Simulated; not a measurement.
Task: Name a neutral molecule of Br, C, Ga, Si and H with HOMO energy (ωB97M-V/def2-TZVPP) between -9.70 and -9.40 eV and size of the dipole moment (PBE/def2-TZVPP) between 1.85 and 2.15 D (PBE0-D4/def2-TZVP geometry).

Result: `C[SiH2][GaH][Br]` (-9.48 eV, 1.96 D). Other molecules can fit too; these were computed, each in one conformer that needn't be the lowest.

Wall times of runs on this molecule (10 atoms): PBE0-D4/def2-TZVPP single point, 3.9 s; PBE0-D4/def2-TZVP vibrational analysis, 3.1 min. They ran on 4 threads of AMD EPYC 7B13. The hosts were shared, and the program was a development build.
